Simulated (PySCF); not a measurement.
Two species compared at the same levels of theory.

First species: 1-fluorohexane, C6H13F.
Z-matrix (Å and degrees, GFN2-xTB geometry), rows numbered from 1:
```
C 
C   1  1.5237
C   2  1.5268  1  111.79
C   3  1.5261  2  111.98  1   179.81
C   4  1.5277  3  111.89  2   179.78
C   5  1.5213  4  111.92  3   179.91
F   6  1.3753  5  110.69  4    63.51
H   1  1.0879  2  110.50  3    60.08
H   1  1.0874  2  110.63  3  -179.86
H   1  1.0880  2  110.54  3   -59.79
H   2  1.0926  1  109.44  3   121.23
H   2  1.0922  1  109.43  3  -121.09
H   3  1.0927  2  109.24  1   -58.84
H   3  1.0930  2  109.26  1    58.57
H   4  1.0918  3  109.52  2    58.92
H   4  1.0930  3  109.37  2   -58.91
H   5  1.0920  4  109.53  3   -59.16
H   5  1.0916  4  110.17  3    59.83
H   6  1.0951  5  111.59  4  -178.20
H   6  1.0951  5  111.51  4   -54.81
```

Second species: C₆H₅F₃O.
SMILES: `CCC#CC(=O)C(F)(F)F`

Levels: PBE0/def2-SVPD for dipole moment, HOMO energy, LUMO energy, HOMO–LUMO gap, static isotropic polarisability and electronic spatial extent ⟨r²⟩ about the centre of nuclear charge; TDDFT PBE0/def2-SVPD for lowest singlet excitation; TDA PBE0/def2-SVPD for lowest triplet excitation (Tamm–Dancoff); GFN2-xTB for rotational constant A and rotational constant C. Geometries: GFN2-xTB. All species are isolated and taken at one optimised geometry, non-relativistic unless stated. Electronic properties by PySCF.

The conformers computed, where there is a choice (atom-mapped SMILES and torsion angles):
- `[CH3:1][CH2:2][CH2:3][CH2:4][CH2:5][CH2:6][F:7]`: C1–C2–C3–C4 180°, C2–C3–C4–C5 180°, C3–C4–C5–C6 180°, C4–C5–C6–F7 64°
- `[CH3:1][CH2:2][C:3]#[C:4][C:5](=[O:6])[C:7]([F:8])([F:9])[F:10]`: C4–C5–C7–F8 59°

(1) Which of the two has the higher S1 energy, and by how much?

(2) Which has the higher rotational constant A?

(3) Which of the two has the higher HOMO energy, and by how much?

(4) Which has the higher dipole moment?

(5) Which has the higher T1 energy?

(6) Which of the two has the higher HOMO–LUMO gap, and by how much?

(7) Which has the higher ⟨r²⟩?

(8) Which has the higher LUMO energy?

Results:

(1) The first: 8.38 eV against 3.95 eV, a difference of 4.43 eV.

(2) The first: 8.617 GHz against 2.374 GHz, a difference of 6.243 GHz.

(3) The second: -8.66 eV against -8.72 eV, a difference of 0.06 eV.

(4) The second: 4.98 D against 1.77 D, a difference of 3.21 D.

(5) The first: 8.27 eV against 3.34 eV, a difference of 4.93 eV.

(6) The first: 9.51 eV against 6.10 eV, a difference of 3.41 eV.

(7) The second: 1788 bohr² against 1458 bohr², a difference of 330 bohr².

(8) The first: 0.79 eV against -2.56 eV, a difference of 3.35 eV.

On the first: In wavenumbers S1 is 67600 cm⁻¹ (1 eV = 8065.54 cm⁻¹).

On the second: The dipole equals about 16.6 × 10⁻³⁰ C·m (1 D = 3.33564 × 10⁻³⁰ C·m). S1 lies 2.15 eV below the HOMO–LUMO gap; its leading configuration is HOMO→LUMO, weight 0.88.

Cost: of two timed runs behind this (TDDFT PBE0/def2-SVPD; inputs of 15 to 20 atoms), the shorter needed 76 s of wall time and the longer 1.7 min, on one thread of Intel Xeon at 2.7 GHz (where recorded). Some hosts were shared, so the times are rough.
